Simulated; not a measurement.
Cl2, charge -1, doublet, geometry from GFN2-xTB (a state made from the parent by changing its charge; the spin is typed, not shown lowest) (a gas-phase anion, which may not be bound at this level).

Input for the program:
Input:
```yaml
crystal:
  periodic: [false, false, false]
  atoms:
    - {symbol: Cl, position_ang: [-0.00000000, -0.00000000, -1.28417300]}
    - {symbol: Cl, position_ang: [0.00000000, 0.00000000, 1.28417300]}
basis:
  gaussian:
    orbitals: def2-SVP
total_charge: -1
magnetization: {spin_polarized: true, initial_magnetization: 1}
correlation: {method: ccsd_t, electrons: outside_noble_gas}
accuracy: high
```

**Question.** What SCF-reference <S^2> does CCSD(T)/def2-SVP give?

**Answer.** 0.762

**Question.** Estimate the T1 diagnostic that CCSD(T)/def2-SVP returns for this input.

**Answer.** 0.006

**Question.** Estimate the MP2 correlation energy that CCSD(T)/def2-SVP returns for this input.

**Answer.** -0.2564 Eh

**Question.** Give the number of basis functions at the level CCSD(T)/def2-SVP.

**Answer.** 36

**Question.** Predict the total energy from CCSD(T)/def2-SVP.

**Answer.** -919.0129 Eh

A gas-phase anion may not be bound at this level; its values then depend on the basis.
